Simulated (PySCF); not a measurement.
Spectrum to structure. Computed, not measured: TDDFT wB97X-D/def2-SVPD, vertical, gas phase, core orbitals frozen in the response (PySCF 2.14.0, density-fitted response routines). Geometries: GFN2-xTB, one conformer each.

```tsv
state	λ (nm)	f
S1	365.1	0.0002
S2	245.8	0.013
S3	243.7	0.071
S4	191.4	0.0084
S5	171.8	0.172
S6	164.0	0.077
S7	160.8	0.032
S8	160.4	0.172
```

Triplets computed (Tamm–Dancoff): 2.89, 3.89, 4.57 eV.

Task: Which structure fits?
A. `COC[C@@]1(C#N)CO1`
B. `CCc1[nH]ncp1`
C. `C=CCNC(=O)C=O`

Result: C. Its S1, at 3.40 eV, is the lowest among the candidates; the nearest of the others has S1 at 5.68 eV. S1 is HOMO→LUMO (69%), HOMO-1→LUMO (22%). Löwdin shares by element: HOMO oxygen 50%, carbon 18% or more (atoms not listed hold the other 33%); LUMO carbon 47% or more, oxygen 41%. At the same level the other candidates give, for their lowest levels:
- `COC[C@@]1(C#N)CO1`: 174 nm (f 0.009); 167 nm (f 0.003); 161 nm (f 0.007); 158 nm (f 0.019); 157 nm (f 0.010); T1 6.21 eV; HOMO -9.99, LUMO 1.70 eV
- `CCc1[nH]ncp1`: 218 nm (f 0.151); 210 nm (f 0.010); 205 nm (f 0.012); 198 nm (f 0.001); 195 nm (f 0.000); T1 3.89 eV; HOMO -8.54, LUMO 1.25 eV

The values belong to the conformer `[CH2:1]=[CH:2][CH2:3][NH:4][C:5](=[O:6])[CH:7]=[O:8]`: C1–C2–C3–N4 129°, C2–C3–N4–C5 119°, C3–N4–C5–O6 1°, N4–C5–C7–O8 2°.

Time and hardware: 3 timed runs behind this (TDDFT wB97X-D/def2-SVPD; inputs of 14 to 15 atoms) took 41 s to 1.8 min of wall time each, on one thread of Arm Neoverse N1 or Arm Neoverse V2 (where recorded). Some hosts were shared with other jobs, which can slow a run.
